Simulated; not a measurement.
Values are calculated unless marked as measured or tabulated.
All-electron atom: neutral nickel in [Ar] 3d8 4s1 4d1 (not the ground configuration).

Level of theory: scalar-relativistic Kohn-Sham, RPBE, spin-polarised, spherical densities, point nucleus; open shells are filled with parallel spins first (a radial shooting solver on a logarithmic mesh with Libxc functionals).

Energy parts (eV):
part                      energy
total                 -41375.536
kinetic                41950.940
electron-nucleus      -99150.153
Hartree                17547.915
exchange-correlation   -1724.238

Orbitals (lengths in bohr, moments of r in powers of bohr; <r^-3> diverges for s and p1/2; r(90%) holds 90 % of the orbital's charge):
orbital  occ.  eigenvalue (eV)       <r^4>  r(90%)   <r^-3>
1s up       1        -8218.813  0.00003981  0.0966        -
1s down     1        -8218.776  0.00003981  0.0966        -
2s up       1        -987.9850    0.008729   0.379        -
2s down     1        -986.8863    0.008699   0.379        -
2p up       3        -850.4409    0.006569   0.352    623.7
2p down     3        -849.6138    0.006539   0.352    624.6
3s up       1        -117.8714      0.6513    1.11        -
3s down     1        -115.5865      0.6540    1.11        -
3p up       3         -78.1317      0.9053    1.20    79.34
3p down     3         -75.8574      0.9105    1.20    78.82
3d up       5         -15.4856       4.644    1.73    7.055
3d down     3         -13.2074       5.123    1.75    6.964
4s up       1         -10.5109       88.87    3.79        -
4s down     0          -8.9685       102.5    3.93        -
4d up       1          -0.7998       17700    14.3  0.03401

The highest occupied level is 4d up at -0.800 eV. The configuration is held as typed, so some empty levels lie below it. The density falls to 0.001 e/bohr^3 at r = 3.84 bohr. Spin moment in Bohr magnetons: 4.

Run time: the run behind this took 0.27 s of wall time on one thread (processor not recorded).
